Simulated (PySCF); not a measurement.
Question: What does the PBE0-D3(BJ)/def2-SVP structure of `O=C=CC(F)(F)Cl` look like in three dimensions?

Answer: 
```
atom  x, y, z in Å
O1     2.5507   -0.7275   -0.2623
C2     1.5645   -0.1665   -0.0501
C3     0.4433    0.4857    0.2028
C4    -0.8749   -0.0921   -0.1608
F5    -1.5790    0.7357   -0.9378
F6    -0.7138   -1.2405   -0.8306
Cl7   -1.8753   -0.4244    1.2865
H8     0.4956    1.4457    0.7181
```

Orientation and origin are arbitrary. Atoms count from 1 in this order. The 2 C–C bonds span 1.321 Å (C2=C3, drawn double) to 1.485 Å (C3–C4, drawn single), a spread of 0.164 Å.

Bonds between heavy atoms (Å): O1=C2 1.154, C2=C3 1.321, C3–C4 1.485, C4–F5 1.336, C4–F6 1.339, C4–Cl7 1.790.

Level of theory: PBE0-D3(BJ)/def2-SVP geometry optimisation, gas phase (PySCF 2.14.0).

Point group: C1 (no symmetry element, even within 0.4 Å). No PBE0-D3(BJ)/def2-SVP frequencies stand behind this structure, so it isn't proved a minimum. One conformer, not necessarily the lowest (C2–C3–C4–F5 -125°).

Cost: the PBE0-D3(BJ)/def2-SVP geometry optimisation behind this (8 atoms in its input) took 33 s of wall time on one thread (processor not recorded).
